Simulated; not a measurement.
Results of a calculation; reference values are marked as such.
Species: Rn. Configuration: [Rn].

Level of theory: scalar-relativistic Kohn-Sham, PBE, spin-unpolarised, spherical densities, point nucleus (a radial shooting solver on a logarithmic mesh with Libxc functionals).

Energy parts (eV):
total: -641007.67
kinetic: 735701.53
electron-nucleus: -1608890.73
Hartree: 243598.35
exchange-correlation: -11416.83

Orbitals (lengths in bohr, moments of r in powers of bohr):
orbital,occ.,eigenvalue (eV),<r^4>
1s,2,-98652.83,2.776e-07
2s,2,-17963.99,0.00003926
2p,6,-15225.34,0.00003376
3s,2,-4405.658,0.001397
3p,6,-3631.638,0.001599
3d,10,-2891.992,0.001228
4s,2,-1050.330,0.02951
4p,6,-797.0273,0.04011
4d,10,-519.3245,0.05226
4f,14,-216.6633,0.07191
5s,2,-201.6459,0.6195
5p,6,-127.7809,1.057
5d,10,-46.2660,2.814
6s,2,-21.8789,23.02
6p,6,-7.7153,82.67

The highest occupied level is 6p at -7.715 eV. Summed over all electrons, <r^2> = 76.27 bohr^2, which gives a Langevin (diamagnetic) susceptibility term of -60.4 x 10^-6 cm^3/mol. The density falls to 0.001 e/bohr^3 at r = 4.57 bohr. For comparison, the ionisation energy in NIST's Atomic Spectra Database is 10.749 eV (measured). In exact Kohn-Sham theory the highest level is minus the ionisation energy, but local and semilocal functionals leave it too shallow, through self-interaction and a potential that decays too fast; potentials with the right tail come closer.

Beside tabulated values, note that scalar-relativistic runs lack spin-orbit coupling.

Timing: the calculation behind this took 0.17 s of wall time on one thread (processor not recorded).
